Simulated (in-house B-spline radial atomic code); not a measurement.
**RPA and G0W0 on LDA VWN5: Fr8+**

Configuration [Xe] 4f14 5d10 6s1, highest spin, mean-field start LDA VWN5. Computed with a B-spline radial code for spherical atoms: all electrons, scalar-relativistic (spin-free one-electron X2C), finite nucleus, each spin shell either full or empty, empty states to l = 9 with an (l + 1/2)⁻⁴ tail; G0W0 by contour deformation at full frequency.

Without the two-electron picture change, the correlation of inner shells comes somewhat too large for so heavy an element.

Command:
```bash
python run_gw.py task.json out
```
Settings (radii: box in bohr, nucleus in fm):
```
Z                        87
electrons                79
configuration            [Xe] 4f14 5d10 6s1
hamiltonian              x2c
method                   lda,vwn
lmax                     9
rms_radius               5.6951
spin_polarised           True
box_radius               7.7
intervals                65
ion_configuration        [Xe] 4f14 5d10
```

Time taken, with all properties: 5.9 s on 1 thread of AMD EPYC 9R45 96-Core Processor, on a shared host.

Energies (hartree):

```tsv
term	value
mean-field total	-24236.41444
Hartree-Fock functional on these orbitals	-24244.07542
direct second order	-8.1685
second-order exchange	2.0221
SOSEX correction	1.9217
```

Question: What is the RPA correlation energy, and what remains with SOSEX?

Answer: RPA gives -7.2941 hartree (-2.51 eV per electron); RPA + SOSEX gives -5.3724, and the second-order doubles -6.1464 hartree (no singles). RPA lacks exchange-type terms and so overcorrelates at short range.

Quasi-particle levels (eV):

| level | occupied | mean field | Σx - vxc | Σc | QP weight | G0W0 |
| --- | --- | --- | --- | --- | --- | --- |
| 6s up | yes | -117.47 | -3.54 | ? | ? | ? |
| 5d down | yes | -154.56 | -10.91 | -0.30 | 0.966 | -165.77 |
| 6s down | no | -116.19 | 10.82 | -3.45 | 0.970 | -108.82 |

G0W0 = mean field + (Σx - vxc) + Σc, with Σc (partial-wave tail included) taken at the quasi-particle energy. Only the outer levels were computed. Levels of low weight are left out.

Question: Where does G0W0 put 6s up?

Answer: At -123.64 eV, with Σc = -2.64 eV and a quasi-particle weight of 0.977. The tabulated removal energy is 120 ± 2.2 eV (NIST, tabulated theory); the calculation leaves out spin-orbit coupling, Breit and QED terms, and what these don't explain is the method's own error.

Question: What does it cost to remove one electron (to [Xe] 4f14 5d10) by differences of total energies, each species on its own start (correlation terms add to the Hartree-Fock functional)?

Answer: LDA VWN5 124.25 eV, Hartree-Fock functional 120.57 eV, + RPA 123.32 eV, + RPA + SOSEX 122.59 eV, + second order 123.86 eV. Tabulated: 120 ± 2.2 eV (NIST, tabulated theory); the calculation leaves out spin-orbit coupling, Breit and QED terms, and what these don't explain is the method's own error.
